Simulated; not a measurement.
All-electron atom: Cd2+ in [Kr] 4d10.

Calculated with a radial shooting solver on a logarithmic mesh with Libxc functionals: non-relativistic Kohn-Sham, MS2 meta-GGA, spin-unpolarised, spherical densities, point nucleus; meta-GGA in the generalised Kohn-Sham scheme; relativity is left out, which matters for an element this heavy.

Energy parts (Ry):
part                        energy
total                 -10931.91492
kinetic                10927.40361
electron-nucleus      -25963.28611
Hartree                 4404.29397
exchange-correlation    -300.32640

Orbitals (lengths in bohr, moments of r in powers of bohr; r(max) is where P^2 peaks):
[
 {"orbital": "1s", "occ.": "2", "eigenvalue (Ry)": "-1888.632", "r(max)": "0.02099", "<r^4>": "4.573e-06", "<r>": "0.03169"},
 {"orbital": "2s", "occ.": "2", "eigenvalue (Ry)": "-275.9882", "r(max)": "0.1163", "<r^4>": "0.0008326", "<r>": "0.1372"},
 {"orbital": "2p", "occ.": "6", "eigenvalue (Ry)": "-257.0302", "r(max)": "0.09136", "<r^4>": "0.0005502", "<r>": "0.1173"},
 {"orbital": "3s", "occ.": "2", "eigenvalue (Ry)": "-52.64829", "r(max)": "0.3352", "<r^4>": "0.03725", "<r>": "0.3700"},
 {"orbital": "3p", "occ.": "6", "eigenvalue (Ry)": "-44.90418", "r(max)": "0.3223", "<r^4>": "0.03700", "<r>": "0.3623"},
 {"orbital": "3d", "occ.": "10", "eigenvalue (Ry)": "-30.74878", "r(max)": "0.2668", "<r^4>": "0.03291", "<r>": "0.3348"},
 {"orbital": "4s", "occ.": "2", "eigenvalue (Ry)": "-8.72499", "r(max)": "0.8243", "<r^4>": "1.318", "<r>": "0.9114"},
 {"orbital": "4p", "occ.": "6", "eigenvalue (Ry)": "-6.24208", "r(max)": "0.8598", "<r^4>": "1.839", "<r>": "0.9742"},
 {"orbital": "4d", "occ.": "10", "eigenvalue (Ry)": "-2.26869", "r(max)": "0.9730", "<r^4>": "6.434", "<r>": "1.239"}
]

The highest occupied level is 4d at -30.867 eV. The density falls to 0.001 e/bohr^3 at r = 3.21 bohr.

Timing: the calculation behind this took 0.07 s of wall time on one thread (processor not recorded).
